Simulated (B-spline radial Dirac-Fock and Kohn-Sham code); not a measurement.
The Rg atom: differential elastic cross section for positrons at 139 keV

These are calculated numbers from a radial finite-basis atomic code; the model is relativistic (Dirac) partial waves in the static field of the Dirac-Fock atom, without polarisation or absorption potentials.

The run's input, task.json:

```json
{"items": [{
  "Z": 111,
  "q": 0,
  "cfg": [[1, 0, 2], [2, 0, 2], [2, 1, 6], [3, 0, 2], [3, 1, 6], [3, 2, 10], [4, 0, 2], [4, 1, 6], [4, 2, 10], [4, 3, 14], [5, 0, 2], [5, 1, 6], [5, 2, 10], [5, 3, 14], [6, 0, 2], [6, 1, 6], [6, 2, 10], [7, 0, 1]],
  "A": 282,
  "rrms": 6.0522,
  "do": "elastic",
  "energies": [[139000.0, 1]],
  "theta": [0, 1, 2, 3, 5, 7, 10, 15, 20, 25, 30, 40, 50, 60, 70, 80, 90, 100, 110, 120, 130, 140, 150, 160, 170, 180]
}]}
```

Command: `python xray2_run.py task.json out`

| θ (°) | dσ/dΩ (Å²/sr) | Sherman function |
| --- | --- | --- |
| 0 | 235 | 0.000 |
| 1 | 58.0 | 0.000 |
| 2 | 11.5 | 0.000 |
| 3 | 3.56 | 0.000 |
| 5 | 0.709 | 0.000 |
| 7 | 0.237 | 0.001 |
| 10 | 0.0706 | 0.001 |
| 15 | 0.0177 | 0.002 |
| 20 | 0.00630 | 0.003 |
| 25 | 0.00278 | 0.005 |
| 30 | 0.00142 | 0.006 |
| 40 | 0.000491 | 0.009 |
| 50 | 0.000214 | 0.013 |
| 60 | 0.000109 | 0.016 |
| 70 | 6.27e-05 | 0.020 |
| 80 | 3.93e-05 | 0.022 |
| 90 | 2.65e-05 | 0.024 |
| 100 | 1.90e-05 | 0.025 |
| 110 | 1.44e-05 | 0.025 |
| 120 | 1.14e-05 | 0.024 |
| 130 | 9.38e-06 | 0.021 |
| 140 | 8.05e-06 | 0.018 |
| 150 | 7.16e-06 | 0.014 |
| 160 | 6.59e-06 | 0.010 |
| 170 | 6.28e-06 | 0.005 |
| 180 | 6.18e-06 | 0.000 |

Question: What integrated cross sections go with this distribution?

Answer: The total elastic cross section is 0.260 Å², the first transport cross section 0.000971 Å² and the second, weighted with (3/2) sin²θ, 0.00242 Å². The mean deflection is ⟨1 − cos θ⟩ = 0.00374, and 0.031 % of the collisions scatter beyond 90°.

Phase shifts modulo π (rad) for κ = −1 to −5: -0.909, -0.091, 0.395, 0.733, 0.988.
